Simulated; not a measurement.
One change: `C[N](C)[GaH2]` becomes `[CH3][Zn][N](C)C`.

PBE0-D4/def2-TZVP geometries, multiplicity 1. Each molecule was computed in one conformer, which needn't be the lowest.

Scalar relativity is left out up to krypton.

```
                                        property  `C[N](C)[GaH2]`
               HOMO energy (PBE/def2-TZVPP) / eV            -5.19
  size of the dipole moment (PBE/def2-TZVPP) / D             1.00
size of the dipole moment (B3LYP/def2-TZVPP) / D             0.82
            HOMO–LUMO gap (PBE0/def2-TZVPP) / eV             5.51
             HOMO energy (B3LYP/def2-TZVPP) / eV            -6.16
           HOMO energy (ωB97M-V/def2-TZVPP) / eV            -8.60
```

Q: What does the change do to each property? (Estimate.)

A: The calculation gave: 
```tsv
property	`[CH3][Zn][N](C)C`	shift
HOMO energy (PBE/def2-TZVPP) / eV	-4.33	0.86
size of the dipole moment (PBE/def2-TZVPP) / D	0.40	-0.60
size of the dipole moment (B3LYP/def2-TZVPP) / D	0.43	-0.39
HOMO–LUMO gap (PBE0/def2-TZVPP) / eV	5.58	0.07
HOMO energy (B3LYP/def2-TZVPP) / eV	-5.35	0.81
HOMO energy (ωB97M-V/def2-TZVPP) / eV	-7.83	0.77
```

With PBE0 the HOMO rises by 0.81 eV and the LUMO rises by 0.88 eV, so the gap widens by about 0.07 eV. PBE moves the HOMO by 0.86 eV and ωB97M-V by 0.77 eV. The zero-point energy changes by 54.6 kJ/mol with +6 modes. Dipoles are sizes alone; their direction can turn.

B3LYP here is the variant with VWN-RPA as its local correlation; programs differ in this.

Positive LUMOs are unbound, so they and the gaps depend on the basis.

Wall-clock times of runs on species here (12 to 14 atoms): PBE0-D4/def2-TZVPP single point (2 runs), 3.2 to 7.5 s each on 2 to 4 threads; PBE0-D4/def2-TZVP vibrational analysis (2 runs), 2.3 to 2.8 min each on 2 to 4 threads, plus one NVIDIA H100 GPU for one of the runs. The processor was Arm Neoverse V1 (where recorded). Some hosts and some GPUs were shared, so the times are rough. The program was a development build.
